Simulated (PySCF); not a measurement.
PySCF input file for CH₆O₂Si₃, SMILES O=C1O[SiH2][Si@H]1[SiH3], PBE/def2-TZVP. Geometry optimised at B3LYP-D3(BJ)/def2-SVP. The structure was generated by enumeration; whether it is a known compound was not checked.

```python
import numpy as np
from pyscf import gto, scf, dft, lo
from pyscf.data import radii
from pyscf.prop.polarizability import rks as pol

mol = gto.M(
    atom='''
    O     0.33815525    2.46685399    0.06846594
    C     0.57064601    1.29916637    0.01683633
    O     1.65185113    0.71410410    0.65145486
    Si    1.63157532   -0.97429507    0.24762469
    Si   -0.31410063   -0.25857949   -0.82701270
    Si   -2.38334778   -0.72704719    0.17372015
    H     1.54365709   -1.79389495    1.48371919
    H     2.84263172   -1.34005971   -0.53150240
    H    -0.36620077   -0.18172180   -2.31455514
    H    -3.38192731    0.31529488   -0.19723740
    H    -2.18901494   -0.73890497    1.65145331
    H    -2.87084953   -2.06447169   -0.27291189
    ''',
    basis='def2-TZVP',
    charge=0,
    spin=0,
    max_memory=1600,
    verbose=4,
)
mf = dft.RKS(mol, xc='pbe').density_fit(auxbasis='def2-universal-jkfit')
mf.grids.level = 3
mf.conv_tol = 1e-10
mf.max_cycle = 100
mf.kernel()
mf.analyze()

# [left out here: the lines that compute and print the populations, bond orders and multipoles]
```

Log of the run:

```
[...]
MO #208 energy= 5.3457472833285    occ= 0
MO #209 energy= 5.37290459419326   occ= 0
MO #210 energy= 5.52732339028785   occ= 0
MO #211 energy= 5.69991701787119   occ= 0
MO #212 energy= 5.86865996190827   occ= 0
MO #213 energy= 6.00016911950333   occ= 0
MO #214 energy= 6.023611091038     occ= 0
MO #215 energy= 6.02534289140657   occ= 0
MO #216 energy= 6.06010499304021   occ= 0
MO #217 energy= 6.08122215323649   occ= 0
MO #218 energy= 6.09283434510934   occ= 0
MO #219 energy= 6.15991521718328   occ= 0
MO #220 energy= 6.19328253270719   occ= 0
MO #221 energy= 6.20787004020176   occ= 0
MO #222 energy= 6.23681241703453   occ= 0
MO #223 energy= 6.26848366856298   occ= 0
MO #224 energy= 6.3078620414994    occ= 0
MO #225 energy= 6.33988809377982   occ= 0
MO #226 energy= 6.40956757053531   occ= 0
MO #227 energy= 6.49500483848058   occ= 0
MO #228 energy= 6.58010687477726   occ= 0
MO #229 energy= 6.62042060272226   occ= 0
MO #230 energy= 6.65768103499039   occ= 0
MO #231 energy= 6.76666766838498   occ= 0
MO #232 energy= 6.86662731995578   occ= 0
MO #233 energy= 6.96199165403584   occ= 0
MO #234 energy= 6.9754813260966    occ= 0
MO #235 energy= 10.4289646645327   occ= 0
MO #236 energy= 10.5488268744372   occ= 0
MO #237 energy= 10.7793850584512   occ= 0
MO #238 energy= 22.6702786685513   occ= 0
MO #239 energy= 43.334837491029    occ= 0
MO #240 energy= 43.4474722168595   occ= 0
 ** Mulliken pop on meta-lowdin orthogonal AOs  **
 ** Mulliken pop  **
pop of  0 O 1s            1.99993
pop of  0 O 2s            1.67444
pop of  0 O 3s            0.00988
pop of  0 O 4s            0.00084
pop of  0 O 5s            0.00006
pop of  0 O 2px           1.63342
pop of  0 O 2py           1.49903
pop of  0 O 2pz           1.50499
pop of  0 O 3px           0.00492
pop of  0 O 3py           0.00209
pop of  0 O 3pz           0.00343
pop of  0 O 4px           0.00011
pop of  0 O 4py           0.00034
pop of  0 O 4pz           0.00007
pop of  0 O 3dxy          0.00371
pop of  0 O 3dyz          0.00291
pop of  0 O 3dz^2         0.00245
pop of  0 O 3dxz          0.00014
pop of  0 O 3dx2-y2       0.00650
pop of  0 O 4dxy          0.00019
pop of  0 O 4dyz          0.00010
pop of  0 O 4dz^2         0.00019
pop of  0 O 4dxz          0.00001
pop of  0 O 4dx2-y2       0.00046
pop of  0 O 4f-3          0.00044
pop of  0 O 4f-2          0.00003
pop of  0 O 4f-1          0.00031
pop of  0 O 4f+0          0.00006
pop of  0 O 4f+1          0.00002
pop of  0 O 4f+2          0.00011
pop of  0 O 4f+3          0.00032
pop of  1 C 1s            1.99986
pop of  1 C 2s            0.98691
pop of  1 C 3s            0.01198
pop of  1 C 4s            0.00092
pop of  1 C 5s            0.00023
pop of  1 C 2px           0.85637
pop of  1 C 2py           0.91979
pop of  1 C 2pz           0.85584
pop of  1 C 3px           0.00588
pop of  1 C 3py           0.01437
pop of  1 C 3pz           0.00439
pop of  1 C 4px           0.00095
pop of  1 C 4py           0.00183
pop of  1 C 4pz           0.00070
pop of  1 C 3dxy          0.00533
pop of  1 C 3dyz          0.00503
pop of  1 C 3dz^2         0.00175
pop of  1 C 3dxz          0.00166
pop of  1 C 3dx2-y2       0.00413
pop of  1 C 4dxy          0.00072
pop of  1 C 4dyz          0.00068
pop of  1 C 4dz^2         0.00027
pop of  1 C 4dxz          0.00031
pop of  1 C 4dx2-y2       0.00063
pop of  1 C 4f-3          0.00099
pop of  1 C 4f-2          0.00041
pop of  1 C 4f-1          0.00079
pop of  1 C 4f+0          0.00052
pop of  1 C 4f+1          0.00021
pop of  1 C 4f+2          0.00035
pop of  1 C 4f+3          0.00081
pop of  2 O 1s            1.99993
pop of  2 O 2s            1.67855
pop of  2 O 3s            0.00335
pop of  2 O 4s            0.00120
pop of  2 O 5s            0.00013
pop of  2 O 2px           1.57436
pop of  2 O 2py           1.55119
pop of  2 O 2pz           1.68235
pop of  2 O 3px           0.00319
pop of  2 O 3py           0.00487
pop of  2 O 3pz           0.00301
pop of  2 O 4px           0.00037
pop of  2 O 4py           0.00092
pop of  2 O 4pz           0.00037
pop of  2 O 3dxy          0.00186
pop of  2 O 3dyz          0.00196
pop of  2 O 3dz^2         0.00238
pop of  2 O 3dxz          0.00263
pop of  2 O 3dx2-y2       0.00275
pop of  2 O 4dxy          0.00019
pop of  2 O 4dyz          0.00029
pop of  2 O 4dz^2         0.00031
pop of  2 O 4dxz          0.00026
pop of  2 O 4dx2-y2       0.00039
pop of  2 O 4f-3          0.00021
pop of  2 O 4f-2          0.00013
pop of  2 O 4f-1          0.00007
pop of  2 O 4f+0          0.00012
pop of  2 O 4f+1          0.00008
pop of  2 O 4f+2          0.00005
pop of  2 O 4f+3          0.00006
pop of  3 Si 1s           1.99998
pop of  3 Si 2s           1.99957
pop of  3 Si 3s           1.09811
pop of  3 Si 4s           0.00507
pop of  3 Si 5s           0.00034
pop of  3 Si 2px          1.99979
pop of  3 Si 2py          1.99978
pop of  3 Si 2pz          1.99979
pop of  3 Si 3px          0.88670
pop of  3 Si 3py          0.52360
pop of  3 Si 3pz          0.85160
pop of  3 Si 4px          0.00824
pop of  3 Si 4py          0.00993
pop of  3 Si 4pz          0.00950
pop of  3 Si 5px          0.00039
pop of  3 Si 5py          0.00105
pop of  3 Si 5pz          0.00055
pop of  3 Si 6px          0.00006
pop of  3 Si 6py          0.00012
pop of  3 Si 6pz          0.00007
pop of  3 Si 3dxy         0.00786
pop of  3 Si 3dyz         0.01141
pop of  3 Si 3dz^2        0.00395
pop of  3 Si 3dxz         0.00762
pop of  3 Si 3dx2-y2      0.00825
pop of  3 Si 4dxy         0.00100
pop of  3 Si 4dyz         0.00253
pop of  3 Si 4dz^2        0.00124
pop of  3 Si 4dxz         0.00134
pop of  3 Si 4dx2-y2      0.00269
pop of  3 Si 4f-3         0.00044
pop of  3 Si 4f-2         0.00059
pop of  3 Si 4f-1         0.00044
pop of  3 Si 4f+0         0.00039
pop of  3 Si 4f+1         0.00015
pop of  3 Si 4f+2         0.00102
pop of  3 Si 4f+3         0.00034
pop of  4 Si 1s           1.99998
pop of  4 Si 2s           1.99957
pop of  4 Si 3s           1.17949
pop of  4 Si 4s           0.00312
pop of  4 Si 5s           0.00028
pop of  4 Si 2px          1.99978
pop of  4 Si 2py          1.99977
pop of  4 Si 2pz          1.99978
pop of  4 Si 3px          0.94177
pop of  4 Si 3py          0.79648
pop of  4 Si 3pz          0.90829
pop of  4 Si 4px          0.00597
pop of  4 Si 4py          0.00533
pop of  4 Si 4pz          0.00608
pop of  4 Si 5px          0.00031
pop of  4 Si 5py          0.00066
pop of  4 Si 5pz          0.00039
pop of  4 Si 6px          0.00004
pop of  4 Si 6py          0.00006
pop of  4 Si 6pz          0.00006
pop of  4 Si 3dxy         0.00497
pop of  4 Si 3dyz         0.00409
pop of  4 Si 3dz^2        0.00479
pop of  4 Si 3dxz         0.00490
pop of  4 Si 3dx2-y2      0.00433
pop of  4 Si 4dxy         0.00089
pop of  4 Si 4dyz         0.00040
pop of  4 Si 4dz^2        0.00288
pop of  4 Si 4dxz         0.00052
pop of  4 Si 4dx2-y2      0.00134
pop of  4 Si 4f-3         0.00075
pop of  4 Si 4f-2         0.00024
pop of  4 Si 4f-1         0.00013
pop of  4 Si 4f+0         0.00122
pop of  4 Si 4f+1         0.00041
pop of  4 Si 4f+2         0.00053
pop of  4 Si 4f+3         0.00065
pop of  5 Si 1s           1.99998
pop of  5 Si 2s           1.99955
pop of  5 Si 3s           1.13145
pop of  5 Si 4s           0.00312
pop of  5 Si 5s           0.00022
pop of  5 Si 2px          1.99978
pop of  5 Si 2py          1.99978
pop of  5 Si 2pz          1.99978
pop of  5 Si 3px          0.86723
pop of  5 Si 3py          0.87255
pop of  5 Si 3pz          0.87287
pop of  5 Si 4px          0.00748
pop of  5 Si 4py          0.00828
pop of  5 Si 4pz          0.00839
pop of  5 Si 5px          0.00027
pop of  5 Si 5py          0.00041
pop of  5 Si 5pz          0.00029
pop of  5 Si 6px          0.00005
pop of  5 Si 6py          0.00007
pop of  5 Si 6pz          0.00006
pop of  5 Si 3dxy         0.00443
pop of  5 Si 3dyz         0.00297
pop of  5 Si 3dz^2        0.00566
pop of  5 Si 3dxz         0.00390
pop of  5 Si 3dx2-y2      0.00476
pop of  5 Si 4dxy         0.00199
pop of  5 Si 4dyz         0.00030
pop of  5 Si 4dz^2        0.00238
pop of  5 Si 4dxz         0.00058
pop of  5 Si 4dx2-y2      0.00074
pop of  5 Si 4f-3         0.00039
pop of  5 Si 4f-2         0.00014
pop of  5 Si 4f-1         0.00004
pop of  5 Si 4f+0         0.00110
pop of  5 Si 4f+1         0.00019
pop of  5 Si 4f+2         0.00007
pop of  5 Si 4f+3         0.00067
pop of  6 H 1s            1.06000
pop of  6 H 2s            0.00407
pop of  6 H 3s            0.00075
pop of  6 H 2px           0.00006
pop of  6 H 2py           0.00101
pop of  6 H 2pz           0.00282
pop of  7 H 1s            1.05833
pop of  7 H 2s            0.00421
pop of  7 H 3s            0.00077
pop of  7 H 2px           0.00262
pop of  7 H 2py           0.00025
pop of  7 H 2pz           0.00103
pop of  8 H 1s            1.02414
pop of  8 H 2s            0.00391
pop of  8 H 3s            0.00033
pop of  8 H 2px           0.00004
pop of  8 H 2py           0.00004
pop of  8 H 2pz           0.00265
pop of  9 H 1s            1.03956
pop of  9 H 2s            0.00379
pop of  9 H 3s            0.00043
pop of  9 H 2px           0.00138
pop of  9 H 2py           0.00154
pop of  9 H 2pz           0.00021
pop of  10 H 1s           1.04415
pop of  10 H 2s           0.00347
pop of  10 H 3s           0.00045
pop of  10 H 2px          0.00006
pop of  10 H 2py          0.00001
pop of  10 H 2pz          0.00306
pop of  11 H 1s           1.04650
pop of  11 H 2s           0.00342
pop of  11 H 3s           0.00045
pop of  11 H 2px          0.00037
pop of  11 H 2py          0.00247
pop of  11 H 2pz          0.00029
 [note: PySCF takes these on meta-Lowdin orbitals]
 ** Mulliken atomic charges  **
charge of    0O =     -0.35151
charge of    1C =      0.31538
charge of    2O =     -0.51754
charge of    3Si =      0.55450
charge of    4Si =      0.11974
charge of    5Si =      0.19805
charge of    6H =     -0.06871
charge of    7H =     -0.06721
charge of    8H =     -0.03111
charge of    9H =     -0.04690
charge of   10H =     -0.05119
charge of   11H =     -0.05350
Dipole moment(X, Y, Z, Debye): -0.66985, -3.55070, -0.79744
Mulliken charges [-0.1968  0.183  -0.2253  0.2346 -0.0239  0.0307 -0.0085 -0.0082  0.0119
  0.0055  0.0019 -0.0049] spin [0. 0. 0. 0. 0. 0. 0. 0. 0. 0. 0. 0.]
lowdin charges [ 0.1658 -0.5743  0.1444  0.1431  0.1251  0.1135 -0.0274 -0.0278 -0.0052
 -0.018  -0.0175 -0.0215] spin [0. 0. 0. 0. 0. 0. 0. 0. 0. 0. 0. 0.]
meta_lowdin charges [-0.3515  0.3154 -0.5175  0.5545  0.1197  0.1981 -0.0687 -0.0672 -0.0311
 -0.0469 -0.0512 -0.0535] spin [0. 0. 0. 0. 0. 0. 0. 0. 0. 0. 0. 0.]
IAO charges [-0.3643  0.2973 -0.5559  0.6502  0.1703  0.2849 -0.0985 -0.0965 -0.0544
 -0.0736 -0.0785 -0.0811] spin [0. 0. 0. 0. 0. 0. 0. 0. 0. 0. 0. 0.]
bond order O1-C2: Mayer 2.096, Wiberg (Lowdin) 2.796
bond order O1-O3: Mayer 0.049, Wiberg (Lowdin) 0.191
bond order C2-O3: Mayer 1.107, Wiberg (Lowdin) 1.648
bond order C2-Si4: Mayer 0.051, Wiberg (Lowdin) 0.358
bond order O3-Si4: Mayer 1.013, Wiberg (Lowdin) 1.315
bond order O1-Si5: Mayer 0.058, Wiberg (Lowdin) 0.149
bond order C2-Si5: Mayer 0.860, Wiberg (Lowdin) 0.972
bond order O3-Si5: Mayer 0.035, Wiberg (Lowdin) 0.227
bond order Si4-Si5: Mayer 0.963, Wiberg (Lowdin) 1.070
bond order Si5-Si6: Mayer 0.955, Wiberg (Lowdin) 1.149
bond order Si4-H7: Mayer 0.917, Wiberg (Lowdin) 0.946
bond order Si4-H8: Mayer 0.915, Wiberg (Lowdin) 0.945
bond order Si5-H9: Mayer 0.911, Wiberg (Lowdin) 0.901
bond order Si6-H10: Mayer 0.933, Wiberg (Lowdin) 0.953
bond order Si6-H11: Mayer 0.937, Wiberg (Lowdin) 0.953
bond order Si6-H12: Mayer 0.932, Wiberg (Lowdin) 0.954
dipole / D [-0.6698 -3.5507 -0.7974] traceless quadrupole (Buckingham) / D A [[ 4.5228 -4.0161 -1.2394]
 [-4.0161 -7.9145 -1.5438]
 [-1.2394 -1.5438  3.3917]]
ESP charges [-0.4206  0.5375 -0.3217  0.2619 -0.0829  0.1113 -0.0234 -0.0255  0.0179
 -0.0088 -0.0235 -0.022 ]
Isotropic polarizability 106.896677293
Polarizability anisotropy 36.6185986101
```

The calculation finished and met its thresholds.

Cost: very roughly 120 core-seconds.
